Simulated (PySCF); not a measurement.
# Finite-field polarisability of C⁻ (carbon, charge -1)

[He] 2s2 2p3, high-spin 4S determinant. Computed with PySCF 2.14 in dyall-acv3z (15s9p4d2f, 76 functions), with no relativity, point nucleus. Frozen: 1s2. Energy changes in a uniform field (μhartree):

| axis | F (au) | HF | MP2 | CCSD | CCSD(T) |
| --- | --- | --- | --- | --- | --- |
| x | 0.0023 | -102.482 | -117.184 | -120.188 | -125.632 |
| x | 0.0046 | -411.562 | -470.589 | -482.765 | -504.620 |

**Question.** Derive α along x at CCSD(T) from the two fields.

**Answer.** With ΔE = −αF²/2 − γF⁴/24, α = −(16 ΔE(F) − ΔE(2F))/(6F²) = 47.43 bohr³.

**Question.** And the mean polarisability at each level?

**Answer.** HF 38.69, MP2 44.25, CCSD 45.38, CCSD(T) 47.43 bohr³.

The polarisability of an anion needs two sets of diffuse s and p functions; this basis lacks them, so these values show the method and not the converged property.
